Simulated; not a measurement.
Energy difference R1 → P1, each structure at its B3LYP-D3(BJ)/def2-TZVP stationary point, reached from a drawn start; harmonic modes at that level show minima.
R1, H8O2Sn2 (SMILES O.[SnH3][O][SnH3]) (charge 0, multiplicity 1):
```tsv
atom	x (Å)	y (Å)	z (Å)
O	0.2110	0.1800	-0.1503
Sn	-1.5624	-0.2285	0.6603
H	-1.5252	-1.8368	1.2205
H	-2.7202	0.0782	-0.5521
H	-1.7079	0.8859	1.9632
Sn	1.7492	1.1802	0.5878
H	1.2644	2.8140	0.7529
H	2.9796	0.9725	-0.5762
H	2.1443	0.4868	2.1032
O	-0.3437	-1.8697	-1.8627
H	0.1166	-1.1295	-1.4212
H	-0.6055	-1.5335	-2.7252
```
P1, H8O2Sn2 (SMILES [OH][SnH3].[OH][SnH3]) (charge 0, multiplicity 1):
| atom | x (Å) | y (Å) | z (Å) |
|---|---|---|---|
| Sn | -1.7429 | -0.4617 | 0.9691 |
| H | -2.8520 | -1.6102 | 1.6159 |
| H | -1.8709 | -0.3840 | -0.7257 |
| H | -1.8760 | 1.0252 | 1.7879 |
| O | 0.0481 | -1.2843 | 1.3631 |
| H | 0.0270 | -1.9192 | 2.0849 |
| Sn | 1.5068 | 0.8556 | -1.6547 |
| H | 1.1968 | 2.3815 | -2.3502 |
| H | 0.6894 | -0.4060 | -2.4748 |
| H | 3.1798 | 0.5239 | -1.5054 |
| O | 0.7376 | 1.0237 | 0.1676 |
| H | 0.9563 | 0.2556 | 0.7223 |

P less R. No zero-point or thermal terms; no spin–orbit coupling. One arrangement of each flexible species, with no search for the lowest. No counterpoise correction.

Correlated levels freeze the cores. In cc and def2 sets filled d and f shells under p-block atoms count as core.

Codes used: unnamed code (Gaussian orbitals). No computed number here is a measurement. Elements past Kr take the def2 small-core potentials, without spin–orbit coupling.

Total energies in hartree:

```tsv
structure	PBE/def2-TZVPPD	B3LYP/def2-TZVPPD	CCSD(T)/def2-TZVPPD
R1	-583.734601	-584.076533	-581.961322
P1	-583.732042	-584.073506	-581.957985
```

**Question.** Work out the reaction energy at each level in meV (1 hartree = 27211.38625 meV), and say how far PBE/def2-TZVPPD lies from CCSD(T)/def2-TZVPPD.

**Answer.** 
- PBE/def2-TZVPPD: (-583.732042) − (-583.734601) = 0.002559 hartree = 69.6 meV
- B3LYP/def2-TZVPPD: (-584.073506) − (-584.076533) = 0.003027 hartree = 82.4 meV
- CCSD(T)/def2-TZVPPD: (-581.957985) − (-581.961322) = 0.003337 hartree = 90.8 meV
PBE/def2-TZVPPD less CCSD(T)/def2-TZVPPD: -21.2 meV. CCSD(T)/def2-TZVPPD is the level counted from, the highest shown, and no exact or measured value.

The program is a first-principles code.
